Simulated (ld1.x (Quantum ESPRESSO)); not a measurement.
# Cutoff test, manganese (Mn), RRKJ

* Element: Mn
* Generator: ld1.x (Quantum ESPRESSO) 7.5
* Type: norm-conserving RRKJ (Kleinman–Bylander form)
* Functional: BP86
* Relativity: fully relativistic
* Frozen core: [Ar]
* Valence charge: 7
* Reference configuration: 3d5 4s1.75 4p0.25
* Partial waves: 4p (bound): rc 3.45 bohr; 3d (bound): rc 2.00 bohr; 4s (bound): rc 2.30 bohr
* Local potential: the s channel
* Core correction: Bessel-smoothed model core inside 1.40 bohr
* rho0: 0.001

Open shells are filled in proportion to 2j + 1 (rel_dist='average').

The pseudo-atom Hamiltonian at the reference potential is diagonalised in spherical Bessel functions j_l(qr) that vanish at 20 bohr, with q² up to the cutoff. All-electron valence levels (Ry): 4p1/2 -0.1264, 4p3/2 -0.1232, 3d3/2 -0.5433, 3d5/2 -0.5346, 4s -0.4070.

Q: How do the lowest levels (Ry) of each channel move with the cutoff, and are there ghosts?

A:

```
cutoff (Ry)  p1/2 #1  p1/2 #2  p3/2 #1  p3/2 #2  d3/2 #1  d3/2 #2  d5/2 #1     s #1    f #1  Σ f·Δε (mRy)
          8  -0.1258   0.0325  -0.1226   0.0330   0.0433   0.1197   0.0433  -0.4045  0.0969        2911.5
         12  -0.1264   0.0324  -0.1232   0.0329   0.0430   0.1184   0.0430  -0.4049  0.0969        2909.3
         21  -0.1264   0.0324  -0.1232   0.0329   0.0284   0.0775   0.0286  -0.4068  0.0969        2833.4
         30  -0.1264   0.0324  -0.1232   0.0329  -0.3733   0.0474  -0.3668  -0.4069  0.0969         843.6
         40  -0.1264   0.0324  -0.1232   0.0329  -0.5374   0.0467  -0.5288  -0.4069  0.0969          29.2
         50  -0.1264   0.0324  -0.1232   0.0329  -0.5426   0.0467  -0.5339  -0.4070  0.0969           3.4
         70  -0.1264   0.0324  -0.1232   0.0329  -0.5432   0.0467  -0.5345  -0.4070  0.0969           0.4
         90  -0.1264   0.0324  -0.1232   0.0329  -0.5433   0.0467  -0.5346  -0.4070  0.0969           0.1
        400  -0.1264   0.0324  -0.1232   0.0329  -0.5433   0.0467  -0.5346  -0.4070  0.0969           0.0
```

Result: no extra level below or beside the all-electron valence levels (p1/2, p3/2, d3/2, d5/2, s, f tested); 10 mRy is reached at 45 Ry and 1 mRy at 70 Ry.

Timing: the run behind this took 3.3 s on one thread (processor not recorded).
